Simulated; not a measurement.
Consider the formal exchange of groups at the Al–C bond: `F[CH2][AlH2]` + `C[SiH](F)[GeH3]` → `F[SiH]([AlH2])[GeH3]` + `CCF`.

Isolated molecules relaxed with PBE0-D4/def2-TZVP; ΔE leaves out vibrations. CCSD(T)/CBS is the MP2 limit (def2-TZVPP, def2-QZVPP) plus CCSD(T) − MP2 in def2-TZVPP, frozen cores. DFT in def2-TZVPP. B3LYP here is the variant with VWN-RPA as its local correlation; programs differ in this. HSE06 is defined as in plane-wave codes. For Ge outer-core shells are correlated without core-valence functions, which leaves a few kJ/mol of doubt a bond. Scalar relativity is left out up to krypton.

```tsv
level	ΔE (kcal/mol)	difference from CCSD(T)/CBS
LDA (SPW92)	0.4	-2.2
PBE-D4	0.4	-2.2
revPBE-D4	0.8	-1.8
BLYP-D4	2.9	0.3
B97M-V	2.5	-0.1
PBE0-D4	0.4	-2.2
B3LYP-D4	2.6	0.0
r2SCANh-D4	2.3	-0.3
r2SCAN0-D4	2.1	-0.5
HSE06-D4	0.4	-2.2
BHLYP-D4	2.3	-0.3
CAM-B3LYP-D4	3.3	0.7
ωB97X-V	2.4	-0.2
B2PLYP	3.0	0.4
revPBE	0.2	-2.4
BLYP	2.4	-0.2
r2SCAN	2.3	-0.3
PBE0	0.3	-2.3
B3LYP	2.4	-0.2
r2SCANh	2.2	-0.4
r2SCAN0	2.0	-0.6
HSE06	0.3	-2.3
BHLYP	2.4	-0.2
CAM-B3LYP	3.3	0.7
LC-ωPBE	2.4	-0.2
RPA@PBE/def2-TZVPP	1.6	-1.0
HF/def2-SVP	-0.3	-2.9
MP2/def2-SVP	1.1	-1.5
CCSD/def2-SVP	-0.7	-3.3
HF/def2-TZVPP	1.3	-1.3
MP2/def2-TZVPP	3.9	1.3
SCS-MP2/def2-TZVPP	3.2	0.6
CCSD/def2-TZVPP	2.0	-0.6
CCSD(T)/def2-TZVPP	2.0	-0.6
HF/def2-QZVPP	1.5	-1.1
MP2/def2-QZVPP	4.3	1.7
SCS-MP2/def2-QZVPP	3.6	1.0
HF/CBS(def2)	1.6	-1.0
MP2/CBS(def2)	4.4	1.8
CCSD/CBS(def2)	2.6	0.0
CCSD(T)/CBS	2.6	0
```

Largest T1 diagnostic among the species: 0.012.

At CCSD(T), def2-SVP lies −3.4 kcal/mol from the extrapolated value and def2-TZVPP −0.6 kcal/mol. Leaving LDA and LC-ωPBE aside and taking each functional with its dispersion term where it has one, the values, not all of them listed here, spread over 4.3 kcal/mol, from PBE-D4 to ωB97M-V.

CCSD(T)/CBS has its own doubt, a few kJ/mol and more with outer-core shells, so smaller differences from it don't rank the levels.

Wall-clock times of runs on species here (7 to 11 atoms): HSE06-D4/def2-TZVPP single point, 1.7 s on 2 threads; LC-wPBE/def2-TZVPP single point (3 runs), 1.6 to 3.5 s each on 2 to 4 threads; wB97X-V/def2-TZVPP single point (4 runs), 4.9 to 11 s each on 2 to 4 threads; PBE0-D4/def2-TZVP vibrational analysis (4 runs), 30 s to 3 min each on 2 to 4 threads. They ran on various Arm Neoverse and Intel Xeon processors (where recorded). Some hosts were shared, and the program was a development build.
